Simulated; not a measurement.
Pm14+, 47 electrons, occupied as [Ar] 3d10 4s1 4p6 4d10 5s2 (not the ground configuration). Method: scalar-relativistic Kohn-Sham, PBE, spin-polarised, spherical densities, finite nucleus; open shells are filled with parallel spins first (spin-orbit coupling, left out, can overturn this in heavy ions); Fermi nuclear charge, rms radius 4.962 fm; computed with a radial shooting solver on a logarithmic mesh with Libxc functionals.

Normalised radial functions P(r) = r R(r), r in bohr:

```
   r/bohr * 4s down, o 4p down, + 5s down (the largest magnitude, 1.57, reaches the edge; | marks zero, & curves that meet)
 0.001598                             o+*
 0.002081                             o +*
 0.002709                             o + *
 0.003556                             o + *
  0.00463                             |o + *
 0.006029                             |o +  *
 0.007851                             |o +  *
  0.01022                             | o +  *
  0.01342                             |  &  *
  0.01747                             |  +o*
  0.02275                             | +*  o
  0.02963                            *+       o
  0.03858                        * +  |         o
  0.05063                    *   +    |         o
  0.06593                  *    +     |        o
  0.08585                     *   +   |   o
   0.1118                          o  &
   0.1467                  o          |    +    *
   0.1911              o              |       +       *
   0.2488                   o         |    +     *
    0.324                         &   |  o
   0.4218         *        +          |                 o
   0.5537  *                 +        |                         o
    0.721        *                    |   +                 o
   0.9388                   *         |           o    +
    1.222                          *  |   o              +
    1.592                             *o          +
    2.089                             &   +
    2.721                             &+
    3.543                             &
```

4s down (empty): eigenvalue -604.48 eV, 3 radial nodes at r = 0.0284, 0.113, 0.306 bohr, <r> = 0.577 bohr, 90 % of the charge inside 0.824 bohr. 4p down: eigenvalue -521.12 eV, 2 radial nodes at r = 0.101, 0.307 bohr, <r> = 0.604 bohr, 90 % of the charge inside 0.872 bohr. 5s down: eigenvalue -266.71 eV, 4 radial nodes at r = 0.0283, 0.112, 0.291, 0.670 bohr, <r> = 1.15 bohr, 90 % of the charge inside 1.60 bohr.

The calculation behind this needed 0.25 s (wall time) on one thread (processor not recorded).
